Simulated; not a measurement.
The gradient vanishes at this geometry of [BH2(OH)2]−.

```xyz
7

B      0.1499     0.0000     0.4105
H      0.1117     0.0000     1.6428
H      1.3346     0.0000    -0.0154
O     -0.5354     1.2535    -0.0579
H     -0.2627     1.4343    -0.9611
O     -0.5354    -1.2535    -0.0579
H     -0.2627    -1.4343    -0.9611
```
Charge -1, spin multiplicity 1.

### Question
A frequency calculation with B3LYP (VWN5)-D3(BJ)/def2-TZVPD, restricted follows. What does it show?

### Answer
First-order saddle, 99i cm⁻¹. Harmonic wavenumbers (cm⁻¹): 99i, 305, 445, 786, 842, 851, 918, 1090, 1159, 1170, 1197, 2085, 2284, 3821, 3824. The lowest imaginary mode moves mainly H7, H5. Stepping along it and relaxing lowers the energy by 0.23 kcal/mol: the bonds are kept, in a shape that is tetrahedral (that point against this one: another conformation, H–O–B–O torsions 49/134° against 81°), and the point group is then C1 (minimum). The finite-difference Hessian keeps the D3 coordination weights fixed. Another start of this set ends 1.55 kcal/mol lower than the final point (tetrahedral; that end against this one: another conformation, H–O–B–O torsions 60° against 49/134°; C2).
